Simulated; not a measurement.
Reactions of C₂H₃F₂In (`C=[CH][In]([F])[F]`).

Isolated molecules relaxed with PBE0-D4/def2-TZVP; ΔE leaves out vibrations. CCSD(T)/CBS adds triple-zeta CCSD(T) − MP2 to the extrapolated MP2 energy (def2 sets, frozen cores). This one scheme is used for every species. Functionals use def2-TZVPP. B3LYP here is the variant with VWN-RPA as its local correlation; programs differ in this. def2 core potentials past Kr. For In, Se outer-core shells are correlated without core-valence functions, which leaves a few kJ/mol of doubt a bond. Scalar relativity is left out up to krypton. Each species was taken in one conformer, which may not be the lowest. Close contacts that the SMILES don't draw, and that count in the energies: F···In 2.52 Å in `[F][In]([F])[O]CC(F)(F)F`.

```json
{"reaction": "`C=[CH][In]([F])[F]` + disilane → `C=C[SiH2][SiH3]` + `[F][InH][F]`", "B3LYP-D4 (eV)": "-0.12", "ωB97X-V (eV)": "-0.11", "CCSD(T)/CBS(def2) (eV)": "-0.07"}
{"reaction": "`C=[CH][In]([F])[F]` + `OCC(F)(F)F` → `[F][In]([F])[O]CC(F)(F)F` + ethylene", "B3LYP-D4 (eV)": "-0.19", "ωB97X-V (eV)": "-0.23", "CCSD(T)/CBS(def2) (eV)": "-0.27"}
{"reaction": "`C=[CH][In]([F])[F]` + `BNC` → `BN(C)C=C` + `[F][InH][F]`", "B3LYP-D4 (eV)": "0.12", "ωB97X-V (eV)": "0.12", "CCSD(T)/CBS(def2) (eV)": "0.20"}
{"reaction": "`C=[CH][In]([F])[F]` + H₂ → `[F][InH][F]` + ethylene", "B3LYP-D4 (eV)": "-0.34", "ωB97X-V (eV)": "-0.37", "CCSD(T)/CBS(def2) (eV)": "-0.28"}
{"reaction": "`C=[CH][In]([F])[F]` + `[SiH3]SS` → `[F][In]([F])[SH]` + `C=CS[SiH3]`", "B3LYP-D4 (eV)": "-0.91", "ωB97X-V (eV)": "-0.92", "CCSD(T)/CBS(def2) (eV)": "-0.90"}
{"reaction": "`C=[CH][In]([F])[F]` + `C[Se]CO` → `C[Se][In]([F])[F]` + `C=CCO`", "B3LYP-D4 (eV)": "-1.19", "ωB97X-V (eV)": "-1.16", "CCSD(T)/CBS(def2) (eV)": "-1.17"}
{"reaction": "`C=[CH][In]([F])[F]` + `N=C=O` → `O=C=[N][In]([F])[F]` + ethylene", "B3LYP-D4 (eV)": "-0.39", "ωB97X-V (eV)": "-0.45", "CCSD(T)/CBS(def2) (eV)": "-0.46"}
```

Largest T1 diagnostic: 0.018, for `N=C=O`.

Wall-clock times of runs on species here (2 to 13 atoms): PBE0-D4/def2-TZVPP single point (18 runs), 0.05 to 4.1 s each on 2 to 4 threads, plus one NVIDIA H100 GPU for one of the runs; PBE0-D4/def2-TZVP vibrational analysis (17 runs), 0.15 s to 3.6 min each on 2 to 4 threads, plus one NVIDIA H100 GPU for one of the runs. They ran on various AMD EPYC, Arm Neoverse and Intel Xeon processors (where recorded). Some hosts and some GPUs were shared, so the times are rough. The program was a development build.
